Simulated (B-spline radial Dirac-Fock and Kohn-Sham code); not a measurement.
**Core-hole lifetimes of Hs³⁺**

System: hassium as Hs³⁺ in the configuration [Rn] 5f14 6d4 7s1 (predicted ground configuration).

Calculated with a B-spline atomic structure program, using independent-particle radiative and Coulomb Auger rates from relativistic LDA hole-state orbitals, with Dirac-Fock energies.

Partial widths are in eV. Coster-Kronig decay leaves a hole in the same principal shell; its rates are the weakest part of the model, often 1.5 to 2.5 times too large and more for N holes. Holes without an open Auger channel, or with an unreliable SCF state, are not listed.

| hole | radiative | Auger | Coster-Kronig | total | fluorescence yield | lifetime (fs) |
| --- | --- | --- | --- | --- | --- | --- |
| K (1s) | 171 | 2.99 | 0 | 174 | 0.983 | 0.00379 |
| L1 (2s) | 5.83 | 2.51 | 12.4 | 20.7 | 0.282 | 0.0318 |
| L2 (2p1/2) | 9.43 | 3.19 | 2.44 | 15.1 | 0.626 | 0.0437 |
| L3 (2p3/2) | 7.54 | 5.59 | 0 | 13.1 | 0.574 | 0.0501 |
| M1 (3s) | 0.338 | 2.07 | 19.2 | 21.6 | 0.0157 | 0.0304 |
| M2 (3p1/2) | 0.328 | 2.13 | 15.0 | 17.4 | 0.0188 | 0.0377 |
| M3 (3p3/2) | 0.368 | 3.51 | 10.5 | 14.3 | 0.0257 | 0.0459 |
| M4 (3d3/2) | 0.525 | 4.86 | 0.648 | 6.03 | 0.0871 | 0.109 |
| M5 (3d5/2) | 0.473 | 5.28 | 0 | 5.75 | 0.0821 | 0.114 |
| N1 (4s) | 0.0280 | 0.809 | 13.9 | 14.7 | 0.00190 | 0.0447 |
| N2 (4p1/2) | 0.0314 | 0.858 | 15.4 | 16.3 | 0.00193 | 0.0404 |
| N3 (4p3/2) | 0.0194 | 1.04 | 8.74 | 9.80 | 0.00198 | 0.0672 |
| N4 (4d3/2) | 0.0145 | 1.23 | 5.00 | 6.25 | 0.00231 | 0.105 |
| N5 (4d5/2) | 0.0115 | 1.40 | 5.68 | 7.09 | 0.00162 | 0.0928 |
| N6 (4f5/2) | 0.000526 | 1.30 | 0 | 1.30 | 0.000405 | 0.506 |
| N7 (4f7/2) | 0.000451 | 1.36 | 0 | 1.36 | 0.000331 | 0.483 |
